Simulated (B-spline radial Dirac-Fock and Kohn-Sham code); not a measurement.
**Conversion-electron coefficients: Ds, 60.2 keV**

Z = 110 (darmstadtium), transition energy 60.2 keV. Calculated with a radial finite-basis atomic code, using a Dirac-Hartree-Slater potential of the neutral atom with a Latter tail (no hole, which puts coefficients of high multipoles low close above an edge), finite nucleus with surface currents. The K shell is not open to conversion at this energy. Subshells that would emit electrons below 1 keV are left out.

| subshell | electron energy (keV) | E4 | E5 | M1 | M2 | M5 |
| --- | --- | --- | --- | --- | --- | --- |
| L1 | 23.28 | 1600 | 9410 | 89.3 | 1880 | 507000 |
| L2 | 24.19 | 99600 | 767000 | 15.7 | 132 | 31900 |
| L3 | 34.06 | 62600 | 619000 | 0.206 | 746 | 3.41e+07 |
| M1 | 50.33 | 2160 | 27600 | 22.2 | 577 | 1.25e+06 |
| M2 | 50.79 | 76200 | 1.19e+06 | 4.43 | 54.1 | 103000 |
| M3 | 53.17 | 29300 | 395000 | 0.0588 | 240 | 2.69e+07 |
| M4 | 53.91 | 40500 | 2.36e+06 | 0.00717 | 5.47 | 526000 |
| M5 | 54.33 | 38900 | 1.78e+06 | 0.00324 | 0.119 | 1.29e+07 |
| total |  | 442000 | 1.02e+07 | 143 | 4000 | 9.78e+07 |

Task: For a pure M5 transition, what fraction of decays emits a photon?

Result: 1/(1 + α) = 1.02e-08 with the total α = 9.78e+07; the total includes the outer subshells that are not listed.
